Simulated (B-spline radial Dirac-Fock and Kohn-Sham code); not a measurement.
# Compton profile of Rn⁵¹⁺

System: Rn⁵¹⁺, configuration [Ar] 3d10 4s2 4p5.

Level of theory: the impulse approximation on Dirac-Fock orbitals of the configuration average with a finite nucleus; an atomic code on a B-spline grid. pz is in atomic units of momentum; subshell profiles are per electron, for a selection of subshells; open shells are spread over both j values by their weights.

```
  pz   J total  J 1s1/2   J 3p3/2   J 3d3/2   J 4p3/2
   0     1.364  0.00824    0.0401    0.0259    0.0726
0.42     1.361  0.00823    0.0401    0.0259    0.0726
 0.6     1.357  0.00823    0.0401    0.0259    0.0726
0.86     1.351  0.00823    0.0401    0.0259    0.0726
 1.2     1.339  0.00823    0.0400    0.0259    0.0724
 1.8     1.308  0.00823    0.0400    0.0259    0.0716
 2.5     1.257  0.00822    0.0399    0.0259    0.0692
 3.6     1.153  0.00820    0.0393    0.0259    0.0611
 5.1    0.9871  0.00817    0.0376    0.0258    0.0430
 7.4    0.7699  0.00809    0.0320    0.0253    0.0172
  11    0.5690  0.00792    0.0192    0.0227   0.00754
  15    0.3976  0.00766   0.00784    0.0173   0.00600
  22    0.1986  0.00707   0.00199   0.00782   0.00109
  31   0.09396  0.00614   0.00173   0.00217  0.000544
  44   0.03890  0.00473  0.000901  0.000340  0.000329
  63   0.01450  0.00299  0.000216  3.22e-05  8.06e-05
  90  0.005171  0.00147  3.23e-05  2.35e-06  1.18e-05
```

J(0) = 1.364. The 4p3/2 subshell gives the largest part, 18 %.

Mean momentum ⟨p⟩ by subshell (a.u.): 1s1/2 98.3, 2s1/2 35.1, 2p1/2 45.8, 2p3/2 38.3, 3s1/2 18.0, 3p1/2 21.3, 3p3/2 19.1, 3d3/2 22.9, 3d5/2 22.2, 4s1/2 11.0, 4p1/2 12.4, 4p3/2 11.6.

Values without a named source are computed, but for edge energies of neutral atoms, which are taken from tables.
